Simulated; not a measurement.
Ideal-gas functions of CH$_{5}$AlOSi, SMILES `C[SiH]1[O][AlH]1` at 600 K and 1 bar, from a frequency run at PBE0-D4/def2-TZVP.

Molar mass 88.12 g/mol, point group C1 (symmetry number 1), electronic degeneracy 1, moments of inertia 41.433, 182.75, 189.731 u Å². Harmonic wavenumbers (cm⁻¹, unscaled): 133, 162, 225, 401, 414, 475, 626, 666, 700, 735, 800, 873, 923, 1267, 1438, 1444, 1932, 2173, 3042, 3122, 3148.

Use S(trans) = R[1.5 ln M + 2.5 ln T − 1.1517]; rotational temperatures θ = 24.2544 K / I; S(rot) = R[ln(√π/σ · √(T³/θAθBθC)) + 1.5]; for each mode x = 1.438777 ν̃/T, S = R[x/(eˣ − 1) − ln(1 − e⁻ˣ)] and H = RT x/(eˣ − 1); 1 cm⁻¹ = 0.0119627 kJ/mol; R = 8.31446 J/(mol·K).

Problem. By hand: the entropy, in J/(mol·K).

Solution. Translation 179.2. Rotation: θ = 0.5854, 0.1327, 0.1278 K, giving 116.2. Vibration, mode by mode: 17.85, 16.23, 13.54, 8.95, 8.71, 7.67, 5.68, 5.25, 4.92, 4.60, 4.07, 3.54, 3.22, 1.68, 1.21, 1.20, 0.46, 0.28, 0.05, 0.04, 0.04, in all 109.2. Electronic 0.0. Sum 404.6 J/(mol·K).

Problem. By hand: H − E and G − E in kJ/mol, counted from the electronic energy.

Solution. Zero-point energy ½ × 24699 × 0.0119627 = 147.7; thermal vibration 35.3; translation, rotation and pV give 4 RT = 20.0. H − E = 203.0 kJ/mol, and G − E = 203.0 − 600 × 404.6/1000 = -39.8 kJ/mol.

Vibration gives 27 % of the entropy, 17.9 J/(mol·K) of it from the mode under 150 cm⁻¹: soft modes count most, and the harmonic formula is weakest for them. The sum counts one conformer and one mirror image; others add a mixing term.

Wall-clock times of runs on this molecule (9 atoms): PBE0-D4/def2-TZVP relaxation, 26 s; PBE0-D4/def2-TZVP vibrational analysis, 2.3 min. They ran on 2 threads of Arm Neoverse V1. The hosts were shared, so the times are rough. The program was a development build.
